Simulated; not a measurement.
Results of a calculation; reference values are marked as such.
Species: Cf. Configuration: [Rn] 5f10 7s2.

Level of theory: scalar-relativistic Kohn-Sham, PBE, spin-unpolarised, spherical densities, finite nucleus; Fermi nuclear charge, rms radius 5.84 fm (estimated from 0.836 A^(1/3) + 0.57 fm); hard spherical wall at 3.5 bohr (a radial shooting solver on a logarithmic mesh with Libxc functionals).

Energy parts (eV):
| part | energy |
|---|---|
| total | -895561.24 |
| kinetic | 1082790.50 |
| electron-nucleus | -2295614.98 |
| Hartree | 331701.68 |
| exchange-correlation | -14438.44 |

Orbitals (lengths in bohr, moments of r in powers of bohr):
| orbital | occ. | eigenvalue (eV) | <1/r> | <r> |
|---|---|---|---|---|
| 1s | 2 | -135472.4 | 138.0 | 0.01240 |
| 2s | 2 | -25954.09 | 32.58 | 0.05199 |
| 2p | 6 | -21054.38 | 26.21 | 0.04935 |
| 3s | 2 | -6673.758 | 11.93 | 0.1343 |
| 3p | 6 | -5333.130 | 10.17 | 0.1400 |
| 3d | 10 | -4279.161 | 9.355 | 0.1278 |
| 4s | 2 | -1751.227 | 5.229 | 0.2890 |
| 4p | 6 | -1314.334 | 4.520 | 0.3140 |
| 4d | 10 | -913.0433 | 4.080 | 0.3247 |
| 4f | 14 | -502.0557 | 3.741 | 0.3156 |
| 5s | 2 | -388.4121 | 2.407 | 0.5896 |
| 5p | 6 | -249.4022 | 2.053 | 0.6674 |
| 5d | 10 | -113.7906 | 1.718 | 0.7746 |
| 5f | 10 | 7.8861 | 1.134 | 1.172 |
| 6s | 2 | -44.6799 | 1.005 | 1.315 |
| 6p | 6 | -13.3765 | 0.7817 | 1.628 |
| 6d | 0 | 14.9254 | 0.6032 | 2.010 |
| 6f | 0 | 44.6615 | 0.6449 | 2.150 |
| 7s | 2 | 19.8558 | 0.5986 | 2.204 |
| 7p | 0 | 37.9864 | 0.6365 | 2.177 |

The highest occupied level is 7s at 19.856 eV. The configuration is held as typed, so some empty levels lie below it. The pressure on the wall is 468 GPa. The density falls to 0.001 e/bohr^3 at r = 3.33 bohr. Summed over all electrons, <r^2> = 63.30 bohr^2, which gives a Langevin (diamagnetic) susceptibility term of -50.1 x 10^-6 cm^3/mol.

Time and hardware: the run behind this took 0.21 s on one thread (processor not recorded).
